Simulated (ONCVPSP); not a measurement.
Po: one change to an ONCV potential, before and after

* Element: Po
* Generator: ONCVPSP 4.0.1
* Type: optimised norm-conserving Vanderbilt (ONCV)
* Functional: LDA (Perdew-Wang 92)
* Relativity: fully relativistic
* Frozen core: [Xe] 4f14
* Valence charge: 16
* Reference configuration: 5d10 6s2 6p4
* Partial waves: 6s: rc 1.95 bohr, ncon 4, nbas 9, qcut 2.7 1/bohr, 1 projector; 6p: rc 2.45 bohr, ncon 4, nbas 8, qcut 3.5 1/bohr, 2 projectors, debl 0.3 Ha; 5d: rc 1.70 bohr, ncon 4, nbas 8, qcut 9.1 1/bohr, 2 projectors, debl 3.5 Ha
* Local potential: polynomial inside 1.30 bohr (lpopt 2, dvloc0 6 Ha)
* Core correction: Teter function, fcfact 2.5, rcfact 1.3

Open shells are filled in proportion to 2j + 1.

All-electron outer shells of the reference configuration (LDA (PZ), scalar-relativistic, ld1.x):

```csv
shell,level (eV),outermost node (bohr),outermost maximum (bohr)
5s,-172.13,0.43,0.76
5p,-106.27,0.47,0.83
5d,-33.33,0.50,0.99
6s,-17.20,0.96,1.79
6p,-5.82,1.11,2.30
```

Change: local potential polynomial inside 1.70 bohr (lpopt 5, dvloc0 -1 Ha).

Cutoffs: the cutoffs (Ha) at which the residual kinetic energy of the hardest occupied pseudo-wave falls to 1 and 0.1 mHa per electron; they do not see the model core or the augmentation charge, which bear on the density cutoff. Errors are all-electron minus pseudo energies relative to the spin-unpolarised reference configuration.

Task: How do hardness, ghosts and transferability respond?

Result: The potential gets neither clearly harder nor softer (54 Ha and 64 Ha → 54 Ha and 64 Ha); a bound ghost appears in s, which as a rule spoils a file; the lowest positive-energy flag moves from none to p3/2 at 37.0 eV; of the 4 tests that both files solve, the error grows in 1 and shrinks in 2 by more than 15 % and 0.3 meV (median size 5.9 → 2.8 meV); the range in which the s phases agree widens (upper end 0.4 → 2.2). In the separable form a ghost depends on how the local part lies against the semilocal potential of the channel, so the choice of the local part can create or remove one.

```tsv
quantity	base	changed
cutoff, loose	54 Ha	54 Ha
cutoff, tight	64 Ha	64 Ha
bound ghosts	none	s
GHOST(+) flags under 300 eV	none	p3/2 at 37.0 eV, p1/2 at 62.3 eV
error for 5d10 6s2 6p3, meV [ΔE 9.61 eV]	+0.3	-0.3
error for 5d10 6s2 6p2, meV [ΔE 27.10 eV]	+2.4	-1.5
error for 5d10 6s2 6p1, meV [ΔE 53.21 eV]	+9.4	-4.2
error for 5d9 6s2 6p5, meV [ΔE 28.89 eV]	-70	-133
s: phases at 1.97 bohr within 0.05 rad from the reference energy up to (Ha; the scan ends near 5)	0.4	2.2
p3/2: phases at 2.49 bohr within 0.05 rad from the reference energy up to (Ha; the scan ends near 5)	2.2	1.3
p1/2: phases at 2.49 bohr within 0.05 rad from the reference energy up to (Ha; the scan ends near 5)	2.2	1.8
d5/2: phases at 1.72 bohr within 0.05 rad from the reference energy up to (Ha; the scan ends near 5)	to the end of the scan	to the end of the scan
d3/2: phases at 1.72 bohr within 0.05 rad from the reference energy up to (Ha; the scan ends near 5)	to the end of the scan	to the end of the scan
rms error of d²Exc/dni dnj with the model core, mHa	4.81	4.81
```

 A true bound ghost makes a file unfit for plane-wave use even where its test errors are small: the radial tests pick states by their node count and pass the ghost by.

The phases are scanned on a grid, which can step over a narrow ghost, so a range of agreement may be shorter than given.

Timing: two timed runs behind this needed 6.8 s of wall time each, on one thread (processor not recorded).
